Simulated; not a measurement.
Reactions of C$_{2}$H$_{4}$BClF$_{2}$, SMILES `CC(Cl)B(F)F`.

Gas-phase electronic energies from the program, PBE0-D4/def2-TZVP geometries. CBS: MP2 limit from def2 TZ/QZ plus the TZ coupled-cluster correction, frozen cores. This one scheme is used for every species. DFT in def2-TZVPP. B3LYP here is the variant with VWN-RPA as its local correlation; programs differ in this. Elements past krypton have def2 core potentials. For Ge, I outer-core shells are correlated without core-valence functions, which leaves a few kJ/mol of doubt a bond. Scalar relativity is left out up to krypton. One conformer a species, not always the lowest.

```tsv
reaction	ωB97X-V (eV)	B3LYP-D4 (eV)	CCSD(T)/CBS(def2) (eV)
`CC(Cl)B(F)F` + HI → `CC(Cl)I` + `FBF`	0.55	0.50	0.43
`CC(Cl)B(F)F` + NH₃ → `NB(F)F` + `CCCl`	-1.20	-1.23	-1.18
`CC(Cl)B(F)F` + `C=CF` → `FB(F)F` + `C=CC(C)Cl`	-1.84	-1.88	-2.00
`CC(Cl)B(F)F` + `CNC` → `CN(C)B(F)F` + `CCCl`	-1.31	-1.34	-1.32
`CC(Cl)B(F)F` + `C[NH][GeH2][F]` → `CNB(F)F` + `C[CH](Cl)[GeH2][F]`	-0.87	-0.91	-0.90
`CC(Cl)B(F)F` + `OO` → `OB(F)F` + `CC(O)Cl`	-4.17	-4.18	-4.27
```

Largest T1 diagnostic: 0.013, for `FBF`.

Wall-clock times of runs on species here (2 to 12 atoms): PBE0-D4/def2-TZVPP single point (18 runs), 0.35 to 6.5 s each; PBE0-D4/def2-TZVP vibrational analysis (17 runs), 3.6 s to 3.3 min each. They ran on 2 to 4 threads of various AMD EPYC, Arm Neoverse and Intel Xeon processors (where recorded). Some hosts were shared, so the times are rough. The program was a development build.
